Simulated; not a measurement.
Ionisation ladder of oxygen, from O to O4+. Each ion is in the ground configuration listed by NIST, and IE = E(next ion) - E(this ion). All-electron calculation, Dirac Kohn-Sham, PBE, spin-unpolarised, spherical densities, finite nucleus; open shells fill j = l - 1/2 first; Fermi nuclear charge, rms radius 2.6991 fm. Program: a radial shooting solver on a logarithmic mesh with Libxc functionals.

O: configuration [He] 2s2 2p4; E (hartree) -75.00272; IE, Delta-SCF (eV) 16.411; -e(HOMO) (eV) 9.013; HOMO 2p3/2; <r> HOMO (bohr) 1.27; IE, NIST (eV) 13.618; kind exp.; error (eV) +2.793
O+: configuration [He] 2s2 2p3; E (hartree) -74.39963; IE, Delta-SCF (eV) 33.560; -e(HOMO) (eV) 24.426; HOMO 2p3/2; <r> HOMO (bohr) 1.11; IE, NIST (eV) 35.121; kind exp.; error (eV) -1.561
O2+: configuration [He] 2s2 2p2; E (hartree) -73.16633; IE, Delta-SCF (eV) 53.897; -e(HOMO) (eV) 43.263; HOMO 2p1/2; <r> HOMO (bohr) 1.00; IE, NIST (eV) 54.936; kind semi-emp.; error (eV) -1.038
O3+: configuration [He] 2s2 2p1; E (hartree) -71.18565; IE, Delta-SCF (eV) 76.946; -e(HOMO) (eV) 64.990; HOMO 2p1/2; <r> HOMO (bohr) 0.919; IE, NIST (eV) 77.414; kind exp.; error (eV) -0.467
O4+: configuration [He] 2s2; E (hartree) -68.35793; IE, Delta-SCF (eV) 114.28; -e(HOMO) (eV) 102.72; HOMO 2s1/2; <r> HOMO (bohr) 0.931; IE, NIST (eV) 113.90; kind exp.; error (eV) +0.4

Reference values: NIST Atomic Spectra Database (exp. = measured, semi-emp. = semi-empirical, theory = theoretical value adopted there). The ionisation energy per charge of the ion left behind rises most, in proportion, at O4+ ([He] 2s2), from 19.237 to 22.857 eV. Against the entries that are not theoretical the mean signed error is +2.8 % and the largest +20.5 %. Spin polarisation and multiplet splitting are left out, so open shells lie too high by an amount that depends on their filling.

Beside tabulated values, note that spin-unpolarised runs miss the spin-polarisation part of the exchange energy of open shells.

Time and hardware: 6 timed runs behind this took 0.04 to 5.2 s of wall time each (median 0.06 s), on one thread (processor not recorded).
